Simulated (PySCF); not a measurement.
# Telling isomers of C7H8P2 apart by NMR

One conformer, fast rotation and ring inversion assumed for equivalent nuclei, no solvent, no relativistic terms. PBE0/pcSseg-1 with gauge-including orbitals; structure optimised with PBE0-D3(BJ)/def2-SVP; PySCF.

Scale: $^{1}$H (σref 31.27) and $^{13}$C (σref 184.41) vs TMS (reference shieldings calculated alike). Splittings of carbon signals by F and P are missing where no couplings were computed. Where no couplings were computed, multiplicities follow the n + 1 count of equivalent neighbours, and m marks all less simple cases (inequivalent or close neighbours, rings, F or P nearby). Shifts are as computed. Against solution values, carbons near 30 ppm lie about +2 ppm off and those near 130 ppm about +5 ppm. Of 1313 compounds with measured shifts, 239 miss one by over three times the rms of a fit or turn the order of signals round; such compounds aren't used in these exercises.

(1) Tabulate the signals of `c1cpc(C2CC2)cp1`, `[H]/P=P/Cc1ccccc1`, `C=Cc1ccpc(C)p1` and their relative energies.

(2) What is the quickest way to tell c1cpc(C2CC2)cp1 from [H]/P=P/Cc1ccccc1?

(3) What is the quickest way to tell [H]/P=P/Cc1ccccc1 from C=Cc1ccpc(C)p1?

(4) What is the quickest way to tell c1cpc(C2CC2)cp1 from C=Cc1ccpc(C)p1?

Answers

(1) 
```json
{"SMILES": "c1cpc(C2CC2)cp1", "carbon types": "1×C 4×CH 2×CH2", "δC": "192.5, 167.1, 163.3, 163.2, 28.4, 22.3", "δH": "9.46 (m, 1H), 9.23 (m, 1H), 9.20 (m, 1H), 1.88 (m, 1H), 1.46 (m, 2H), 1.13 (m, 2H)", "E rel. (kcal/mol)": "24.9"}
{"SMILES": "[H]/P=P/Cc1ccccc1", "carbon types": "1×C 5×CH 1×CH2", "δC": "140.6, 135.5, 134.7, 132.2, 55.9", "δH": "9.40 (m, 1H), 7.45 (m, 2H), 7.45 (m, 2H), 7.30 (m, 1H), 4.40 (m, 2H)", "E rel. (kcal/mol)": "0.0"}
{"SMILES": "C=Cc1ccpc(C)p1", "carbon types": "2×C 3×CH 1×CH2 1×CH3", "δC": "216.4, 172.0, 161.5, 147.2, 130.4, 118.1, 29.6", "δH": "8.99 (m, 1H), 8.56 (m, 1H), 7.18 (m, 1H), 6.52 (m, 1H), 5.69 (m, 1H), 3.19 (m, 3H)", "E rel. (kcal/mol)": "19.3"}
```

Energies are electronic energies at PBE0/pcSseg-1 on these geometries, without zero-point or thermal terms, each for the one conformer computed, which needn't be the lowest.

(2) Count the carbon signals: 6 against 5. The first has a three-membered-ring carbon (CH) at 28.4 ppm, the second a substituted aromatic carbon (C) at 140.6 ppm. Their most deshielded carbons lie at 192.5 and 140.6 ppm.

(3) Count the carbon signals: 5 against 7. The first has an sp3 CH2 bonded to P, on an aromatic ring at 55.9 ppm, the second a substituted aromatic carbon (C) at 216.4 ppm. Their most deshielded carbons lie at 140.6 and 216.4 ppm. In the proton spectra the most deshielded non-exchanging signals are 9.40 (m, 1H) and 8.99 (m, 1H).

(4) Count the carbon signals: 6 against 7. The first has a three-membered-ring carbon (CH) at 28.4 ppm, the second a terminal =CH2 carbon at 118.1 ppm. Their most deshielded carbons lie at 192.5 and 216.4 ppm. In the proton spectra the most deshielded non-exchanging signals are 9.46 (m, 1H) and 8.99 (m, 1H).

Run times: 3 timed runs behind this (PBE0/pcSseg-1 NMR shielding; inputs of 17 atoms) took 40 to 56 s of wall time each, on one thread of Arm Neoverse V1. The hosts were shared with other jobs, which can slow a run.
